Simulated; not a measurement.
Results of a calculation; reference values are marked as such.
U VI, configuration [Rn] 5f1.

Level of theory: scalar-relativistic Kohn-Sham, LDA (Slater exchange, Perdew-Wang correlation), spin-polarised, spherical densities, finite nucleus; open shells are filled with parallel spins first (spin-orbit coupling, left out, can overturn this in heavy ions); Fermi nuclear charge, rms radius 5.8571 fm (a radial shooting solver on a logarithmic mesh with Libxc functionals).

Energy parts (hartree):
part                       energy
total                 -27943.1688
kinetic                32806.2682
electron-nucleus      -70519.7550
Hartree                10226.1788
exchange-correlation    -455.8608

Orbitals (lengths in bohr, moments of r in powers of bohr; <r^-3> diverges for s and p1/2):
orbital,occ.,eigenvalue (hartree),<1/r>,<r^-3>
1s up,1,-4258.893,122.4,-
1s down,1,-4258.893,122.4,-
2s up,1,-798.1744,28.87,-
2s down,1,-798.1742,28.87,-
2p up,3,-664.2928,24.15,47450
2p down,3,-664.2926,24.15,47450
3s up,1,-203.1165,10.65,-
3s down,1,-203.1127,10.65,-
3p up,3,-165.9289,9.315,11510
3p down,3,-165.9249,9.316,11510
3d up,5,-133.4800,8.646,1280
3d down,5,-133.4768,8.646,1280
4s up,1,-53.28730,4.649,-
4s down,1,-53.28437,4.649,-
4p up,3,-41.12695,4.091,3027
4p down,3,-41.12425,4.091,3027
4d up,5,-28.84227,3.697,306.9
4d down,5,-28.83931,3.697,306.9
4f up,7,-15.81517,3.354,68.53
4f down,7,-15.81099,3.354,68.53
5s up,1,-13.47203,2.102,-
5s down,1,-13.45824,2.103,-
5p up,3,-9.68862,1.816,723.7
5p down,3,-9.67101,1.817,725.0
5d up,5,-5.68888,1.512,60.25
5d down,5,-5.66747,1.513,60.39
5f up,1,-2.04911,1.030,6.977
5f down,0,-2.02688,1.028,6.959
6s up,1,-3.65659,0.9342,-
6s down,1,-3.63542,0.9325,-
6p up,3,-2.65238,0.7752,142.3
6p down,3,-2.63581,0.7727,141.1

The highest occupied level is 5f up at -55.759 eV. The density falls to 0.001 e/bohr^3 at r = 3.29 bohr.

The calculation behind this took 0.38 s (wall time) on one thread (processor not recorded).
